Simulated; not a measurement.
## Nudged elastic band run: CH$_{7}$BFNO

input.yaml

```yaml
crystal:
  periodic: [false, false, false]
  atoms:
    - { symbol: B, position_ang: [0.031594, 0.213471, 0.190811] }
    - { symbol: O, position_ang: [-0.217787, -0.550438, 1.3566] }
    - { symbol: H, position_ang: [-1.14563, -0.799723, 1.387604] }
    - { symbol: C, position_ang: [1.449612, -0.03752, -0.509302] }
    - { symbol: H, position_ang: [1.456373, -1.047553, -0.950028] }
    - { symbol: H, position_ang: [1.666663, 0.669528, -1.328376] }
    - { symbol: H, position_ang: [2.289304, -0.001568, 0.205051] }
    - { symbol: F, position_ang: [-1.063073, 0.276295, -0.679363] }
    - { symbol: "N", position_ang: [0.0797, 1.846948, 0.755326] }
    - { symbol: H, position_ang: [0.288677, 2.506442, 0.005678] }
    - { symbol: H, position_ang: [-0.824197, 2.09215, 1.161103] }
    - { symbol: H, position_ang: [0.790464, 1.935269, 1.481095] }
basis:
  gaussian: { orbitals: def2-SVP }
hamiltonian:
  xc: pbe0
neb:
  order_check: false
  images: 7
  f_tol: 0.05
  max_iterations: 60
  final_atoms:
    - { symbol: B, position_ang: [0.16175137, 0.83893346, -0.33131334] }
    - { symbol: O, position_ang: [-0.28099252, -0.60971893, 2.12973135] }
    - { symbol: H, position_ang: [-1.0363282, -0.78740171, 1.55706739] }
    - { symbol: C, position_ang: [1.49548388, 0.14122162, -0.76088394] }
    - { symbol: H, position_ang: [1.59688222, -0.7941865, -0.1849547] }
    - { symbol: H, position_ang: [1.46517832, -0.13721455, -1.8267549] }
    - { symbol: H, position_ang: [2.39435085, 0.74923337, -0.58106117] }
    - { symbol: F, position_ang: [-1.01957449, 0.27830663, -0.67364619] }
    - { symbol: "N", position_ang: [0.08744972, 2.02357851, 0.42396735] }
    - { symbol: H, position_ang: [0.90597252, 2.55976209, 0.67537589] }
    - { symbol: H, position_ang: [-0.79096187, 2.49425882, 0.60270014] }
    - { symbol: H, position_ang: [-0.1775118, 0.3465282, 2.04597111] }
  initial_path:
    images:
      - { positions_ang: [[0.031594, 0.213471, 0.190811], [-0.217787, -0.550438, 1.3566], [-1.14563, -0.799723, 1.387604], [1.449612, -0.03752, -0.509302], [1.456373, -1.047553, -0.950028], [1.666663, 0.669528, -1.328376], [2.289304, -0.001568, 0.205051], [-1.063073, 0.276295, -0.679363], [0.0797, 1.846948, 0.755326], [0.288677, 2.506442, 0.005678], [-0.824197, 2.09215, 1.161103], [0.790464, 1.935269, 1.481095]] }
      - { positions_ang: [[0.02633468, 0.16823072, 0.123723], [-0.20622502, -0.43206486, 1.43484707], [-1.13904766, -0.68590798, 1.51411072], [1.45491526, -0.02056356, -0.56482025], [1.53821799, -1.03939132, -0.94644471], [1.6129869, 0.65286297, -1.41679985], [2.26481199, 0.12415464, 0.1461355], [-1.06169798, 0.236326, -0.72164047], [0.0814889, 1.8207598, 0.72277397], [0.31295336, 2.35200916, 0.41213787], [-0.66021364, 2.2129254, 0.87618118], [0.57717524, 1.71396003, 1.49599497]] }
      - { positions_ang: [[0.02107535, 0.12299044, 0.056635], [-0.19466305, -0.31369173, 1.51309413], [-1.13246532, -0.57209295, 1.64061743], [1.46021852, -0.00360713, -0.6203385], [1.62006298, -1.03122963, -0.94286142], [1.5593108, 0.63619794, -1.50522371], [2.24031998, 0.24987727, 0.08722001], [-1.06032297, 0.19635701, -0.76391793], [0.0832778, 1.79457161, 0.69022194], [0.33722972, 2.19757632, 0.81859775], [-0.49623028, 2.3337008, 0.59125937], [0.36388647, 1.49265106, 1.51089493]] }
      - { positions_ang: [[0.01581603, 0.07775015, -0.010453], [-0.18310107, -0.19531859, 1.5913412], [-1.12588298, -0.45827793, 1.76712415], [1.46552178, 0.01334931, -0.67585675], [1.70190796, -1.02306795, -0.93927813], [1.5056347, 0.61953291, -1.59364756], [2.21582797, 0.37559991, 0.02830451], [-1.05894795, 0.15638801, -0.8061954], [0.0850667, 1.76838341, 0.65766991], [0.36150608, 2.04314348, 1.22505762], [-0.33224692, 2.45447619, 0.30633755], [0.15059771, 1.27134209, 1.5257949]] }
      - { positions_ang: [[0.0105567, 0.03250987, -0.077541], [-0.1715391, -0.07694546, 1.66958826], [-1.11930064, -0.34446291, 1.89363087], [1.47082503, 0.03030575, -0.731375], [1.78375295, -1.01490627, -0.93569484], [1.45195861, 0.60286788, -1.68207142], [2.19133596, 0.50132254, -0.03061099], [-1.05757293, 0.11641902, -0.84847286], [0.0868556, 1.74219522, 0.62511788], [0.38578243, 1.88871064, 1.63151749], [-0.16826356, 2.57525159, 0.02141574], [-0.06269105, 1.05003312, 1.54069487]] }
      - { positions_ang: [[0.04835537, 0.23411577, -0.14098408], [-0.19890245, -0.21013882, 1.78462403], [-1.09855753, -0.45519761, 1.80949], [1.47698975, 0.05803472, -0.73875224], [1.73703527, -0.95972633, -0.7480098], [1.45526353, 0.41784727, -1.71824229], [2.24208968, 0.56330025, -0.16822353], [-1.04807332, 0.15689092, -0.80476619], [0.08700413, 1.81254104, 0.57483024], [0.51582996, 2.05647351, 1.39248209], [-0.32393814, 2.5550034, 0.16673684], [-0.09139624, 0.87415689, 1.66701393]] }
      - { positions_ang: [[0.08615404, 0.43572166, -0.20442717], [-0.22626581, -0.34333219, 1.89965981], [-1.07781442, -0.56593231, 1.72534913], [1.48315446, 0.08576368, -0.74612947], [1.69031759, -0.90454638, -0.56032477], [1.45856846, 0.23282667, -1.75441316], [2.2928434, 0.62527796, -0.30583608], [-1.03857371, 0.19736282, -0.76105952], [0.08715266, 1.88288686, 0.52454261], [0.64587748, 2.22423637, 1.15344669], [-0.47961272, 2.5347552, 0.31205794], [-0.12010143, 0.69828066, 1.79333299]] }
      - { positions_ang: [[0.1239527, 0.63732756, -0.26787025], [-0.25362916, -0.47652556, 2.01469558], [-1.05707131, -0.67666701, 1.64120826], [1.48931917, 0.11349265, -0.7535067], [1.64359991, -0.84936644, -0.37263974], [1.46187339, 0.04780606, -1.79058403], [2.34359712, 0.68725567, -0.44344862], [-1.0290741, 0.23783472, -0.71735286], [0.08730119, 1.95323269, 0.47425498], [0.775925, 2.39199923, 0.91441129], [-0.63528729, 2.51450701, 0.45737904], [-0.14880662, 0.52240443, 1.91965205]] }
      - { positions_ang: [[0.16175137, 0.83893346, -0.33131334], [-0.28099252, -0.60971893, 2.12973135], [-1.0363282, -0.78740171, 1.55706739], [1.49548388, 0.14122162, -0.76088394], [1.59688222, -0.7941865, -0.1849547], [1.46517832, -0.13721455, -1.8267549], [2.39435085, 0.74923337, -0.58106117], [-1.01957449, 0.27830663, -0.67364619], [0.08744972, 2.02357851, 0.42396735], [0.90597252, 2.55976209, 0.67537589], [-0.79096187, 2.49425882, 0.60270014], [-0.1775118, 0.3465282, 2.04597111]] }
```

Launched with:

```bash
$ dft run input.yaml --threads 2 --pin off --max-ram 3072MiB --backend cpu --events-out ev --progress --plain --runs-dir out
```

Output, in part (warnings, iteration lines, the closing report on the highest movable image, with atoms numbered from 0):

```
NEB end point (image 0): max|allowed force component| = 4.337e-3 eV/Å (the criterion of neb.relax_end_points is 1.000e-2)
NEB end point (image 8): max|allowed force component| = 2.487e-2 eV/Å (the criterion of neb.relax_end_points is 1.000e-2)
NEB iter   1: max|band force component| = 1.505e2 eV/Å  barrier→ = 30.0380 eV  barrier← = 29.5101 eV  Δτ_max = 0.2000 Å  (232 SCF iters)
NEB iter   2: max|band force component| = 3.900e1 eV/Å  barrier→ = 7.7933 eV  barrier← = 7.2655 eV  Δτ_max = 0.1999 Å  (232 SCF iters)
NEB iter   3: max|band force component| = 2.240e1 eV/Å  barrier→ = 4.0125 eV  barrier← = 3.4846 eV  Δτ_max = 0.2000 Å  (214 SCF iters)
NEB iter   4: max|band force component| = 9.101e0 eV/Å  barrier→ = 1.4923 eV  barrier← = 0.9645 eV  Δτ_max = 0.2000 Å  (195 SCF iters)
NEB iter   5: max|band force component| = 5.588e0 eV/Å  barrier→ = 1.1504 eV  barrier← = 0.6225 eV  Δτ_max = 0.2000 Å  (196 SCF iters)
NEB iter   6: max|band force component| = 2.686e0 eV/Å  barrier→ = 0.8821 eV  barrier← = 0.3543 eV  Δτ_max = 0.1972 Å  (198 SCF iters)
NEB iter   7: max|band force component| = 1.354e0 eV/Å  barrier→ = 0.8406 eV  barrier← = 0.3128 eV  Δτ_max = 0.2000 Å  (203 SCF iters)
NEB iter   8: max|band force component| = 3.181e0 eV/Å  barrier→ = 0.8087 eV  barrier← = 0.2809 eV  Δτ_max = 0.1012 Å  (197 SCF iters)
NEB iter   9: max|band force component| = 1.124e0 eV/Å  barrier→ = 0.9326 eV  barrier← = 0.4048 eV  CI = image 4  Δτ_max = 0.2000 Å  (203 SCF iters)
NEB iter  10: max|band force component| = 9.999e-1 eV/Å  barrier→ = 1.0281 eV  barrier← = 0.5003 eV  CI = image 4  Δτ_max = 0.1826 Å  (199 SCF iters)
NEB iter  11: max|band force component| = 8.744e-1 eV/Å  barrier→ = 0.9892 eV  barrier← = 0.4614 eV  CI = image 4  Δτ_max = 0.1990 Å  (205 SCF iters)
NEB iter  12: max|band force component| = 3.179e0 eV/Å  barrier→ = 1.2121 eV  barrier← = 0.6842 eV  CI = image 7  Δτ_max = 0.0986 Å  (196 SCF iters)
NEB iter  13: max|band force component| = 1.664e0 eV/Å  barrier→ = 0.9463 eV  barrier← = 0.4184 eV  CI = image 4  Δτ_max = 0.1996 Å  (193 SCF iters)
NEB iter  14: max|band force component| = 6.248e-1 eV/Å  barrier→ = 0.9656 eV  barrier← = 0.4377 eV  CI = image 4  Δτ_max = 0.1836 Å  (199 SCF iters)
NEB iter  15: max|band force component| = 2.339e-1 eV/Å  barrier→ = 0.9864 eV  barrier← = 0.4586 eV  CI = image 4  Δτ_max = 0.1804 Å  (187 SCF iters)
NEB iter  16: max|band force component| = 4.324e-1 eV/Å  barrier→ = 0.9835 eV  barrier← = 0.4556 eV  CI = image 4  Δτ_max = 0.0921 Å  (193 SCF iters)
NEB iter  17: max|band force component| = 1.468e-1 eV/Å  barrier→ = 0.9831 eV  barrier← = 0.4552 eV  CI = image 4  Δτ_max = 0.0308 Å  (180 SCF iters)
NEB iter  18: max|band force component| = 7.269e-2 eV/Å  barrier→ = 0.9827 eV  barrier← = 0.4549 eV  CI = image 4  Δτ_max = 0.0385 Å  (168 SCF iters)
NEB iter  19: max|band force component| = 1.070e-1 eV/Å  barrier→ = 0.9826 eV  barrier← = 0.4548 eV  CI = image 4  Δτ_max = 0.0195 Å  (165 SCF iters)
NEB iter  20: max|band force component| = 3.036e-2 eV/Å  barrier→ = 0.9826 eV  barrier← = 0.4547 eV  CI = image 4  Δτ_max = 0.0000 Å  (342 SCF iters)
Total energy: -8069.36749619 eV, -296.5437858714 hartree
Atom 0 at     0.106724     0.456840     0.051726 Å, force    -0.001736    -0.005478    -0.001570 eV/Å
Atom 1 at    -0.165207    -0.248283     1.486544 Å, force     0.002484     0.009060    -0.008123 eV/Å
Atom 2 at    -1.032842    -0.672961     1.463738 Å, force    -0.005062    -0.008852     0.003050 eV/Å
Atom 3 at     1.494444     0.012710    -0.571727 Å, force     0.001969     0.001412    -0.001135 eV/Å
Atom 4 at     1.478562    -1.055827    -0.838446 Å, force     0.000269    -0.000800     0.000176 eV/Å
Atom 5 at     1.707150     0.577721    -1.494179 Å, force     0.000105    -0.000736     0.000118 eV/Å
Atom 6 at     2.338600     0.166561     0.119398 Å, force    -0.000729    -0.000140     0.000301 eV/Å
Atom 7 at    -1.031622     0.231834    -0.703270 Å, force     0.000292     0.001054    -0.001060 eV/Å
Atom 8 at     0.017811     1.867831     0.734287 Å, force     0.015360     0.001169     0.009235 eV/Å
Atom 9 at     0.872914     2.414457     0.790381 Å, force    -0.006915    -0.005517    -0.001111 eV/Å
Atom 10 at    -0.738143     2.450129     0.381745 Å, force    -0.007496     0.003371    -0.004093 eV/Å
Atom 11 at    -0.246691     0.902289     1.656002 Å, force     0.001461     0.005459     0.004214 eV/Å
Dipole moment:    -0.098295     0.377528     0.327741 e Å
```

It converged. A vibrational analysis at the climbing image gives one clearly imaginary mode, 1119i cm⁻¹: a first-order saddle point. The orbitals stay closed-shell, which can raise the energy where a bond breaks towards radicals; this wasn't checked here.

Final band (atoms are numbered from 1 in the order of the input):

| image | path coordinate (Å) | energy (eV) | B1–O2 (Å) | N9–H12 (Å) | O2–H12 (Å) |
| --- | --- | --- | --- | --- | --- |
| 0 | 0.00 | 0.00 | 1.42 | 1.02 | 2.69 |
| 1 | 0.64 | 0.01 | 1.42 | 1.02 | 2.52 |
| 2 | 1.27 | 0.03 | 1.42 | 1.02 | 2.41 |
| 3 | 1.91 | 0.19 | 1.45 | 1.03 | 1.91 |
| 4 | 2.54 | 0.98 | 1.62 | 1.36 | 1.17 |
| 5 | 3.13 | 0.72 | 2.13 | 1.90 | 0.98 |
| 6 | 3.72 | 0.55 | 2.74 | 2.20 | 0.97 |
| 7 | 4.31 | 0.53 | 2.86 | 2.27 | 0.97 |
| 8 | 4.89 | 0.53 | 2.89 | 2.35 | 0.97 |

Time of the run: 6.3 min on 2 threads of Arm Neoverse V2, with other jobs on the host, peak memory 0.22 GiB.
